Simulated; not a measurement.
Problem. The mean radii <r> (bohr) of the occupied orbitals of an atom or ion are listed with their occupations. Calculated with a radial shooting solver on a logarithmic mesh with Libxc functionals: Dirac Kohn-Sham, BLYP, spin-unpolarised, spherical densities, finite nucleus; Fermi nuclear charge, rms radius of each element as measured or else 0.836 A^(1/3) + 0.57 fm.

orbital  occ.       <r>
1s1/2       2  0.009997
2s1/2       2   0.04099
2p1/2       2   0.03186
2p3/2       4   0.04508
3s1/2       2    0.1085
3p1/2       2    0.1003
3p3/2       4    0.1239
3d3/2       4    0.1056
3d5/2       6    0.1120
4s1/2       2    0.2330
4p1/2       2    0.2284
4p3/2       4    0.2715
4d3/2       4    0.2630
4d5/2       6    0.2745
4f5/2       6    0.2539
4f7/2       8    0.2593
5s1/2       2    0.4621
5p1/2       2    0.4698
5p3/2       4    0.5550
5d3/2       4    0.5884
5d5/2       6    0.6142
6s1/2       2    0.9483
6p1/2       2     1.012
5f5/2       6    0.7193
5f7/2       8    0.7363
6p3/2       3     1.228
6d3/2       4     1.510
6d5/2       3     1.587

Name the element and its charge.

Solution. Z = 111, roentgenium, charge +5: Rg5+ in [Hg] 5f14 6p(1/2: 2, 3/2: 3) 6d(3/2: 4, 5/2: 3). The 1s radius gives Z: for a bare nucleus <r> = (2 gamma + 1)/(2Z) with gamma = sqrt(1 - (Z/c)^2), 0.009788 bohr for Z = 111, and screening makes it slightly larger (0.009997 here). The occupations add up to 106, and the charge is Z minus that.

Run time: the run behind this needed 0.28 s of wall time on one thread (processor not recorded).
